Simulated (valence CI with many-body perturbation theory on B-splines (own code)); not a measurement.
## Bk LXXXV in brief

Calculated by valence CI with perturbative core correlation (CI+MBPT): three valence electrons over a frozen Dirac-Fock core [Ne], a basis of 11 s, 11 p, 10 d, 8 f, 5 g, 2 h functions for each j, with the one-electron correlation potential Σ1 (screened to all orders), the two-electron term Σ2, the three-electron term Σ3, Breit, model QED; selected single and double excitations, second order for the rest, scaled by the run's own slope (own B-spline code, finite nucleus).

The last digits are not significant, and no measured levels were compared; by estimate large intervals hold to a few tenths of a per cent, small ones and those within an open d or f shell to about a per cent.

Levels are named by their leading jj configuration (3d3/2^4 stands for four electrons in 3d with j = 3/2), which in mixed levels can hold well under half, so a name can repeat and another be missing.

Rates and lifetimes use the calculated energies. Strong lines usually hold to 10 to 20 %, long lifetimes can be off by a factor of two.

(1) What is the ground level?

(2) Name the longest-lived excited levels whose lifetime is computed, and their main decay.

(3) What is the ionisation energy?

(4) Where does the other parity begin?

(5) How well does LS coupling describe the low levels?

(6) Among levels below 53526 × 10³ cm⁻¹, which E1 lines absorb most strongly from the ground level?

Answers

(1) (3s^2 3p1/2) J=1/2, composition 100 % 3s2 3p 2P°, g = 0.629.

(2) (3s 3p3/2 3d5/2) J=9/2 at 28777 × 10³ cm⁻¹ lives 80.0 ps, mostly by M1 to (3s 3p1/2 3d5/2) J=7/2; (3s^2 3p3/2) J=3/2 at 11163 × 10³ cm⁻¹ lives 40.3 ps, mostly by E1 to (3s 3p1/2^2) J=1/2.

(3) 13299 eV; NIST lists 13300 ± 200 eV (theoretical).

(4) At (3s 3p1/2^2) J=1/2, 2151.3 × 10³ cm⁻¹.

(5) Among the lowest 20 levels the leading LS term, summed over configurations, holds 60 % on average. For single configurations the figures are 56 % in LS and 93 % in jj coupling. Terms mix most in the J = 3/2 level at 16027 × 10³ cm⁻¹, where the leading one holds 36 %.

(6) to (3s^2 3d3/2) J=3/2 at 0.7196 nm, f = 0.826; to (3s 3p1/2 3p3/2) J=1/2 at 0.7405 nm, f = 0.308; to (3s 3p1/2 4p1/2) J=3/2 at 0.1937 nm, f = 0.190.

The calculation behind this took 51 s on one thread of Intel Xeon Platinum 8559C (Emerald Rapids). The host was shared, so the time is rough.
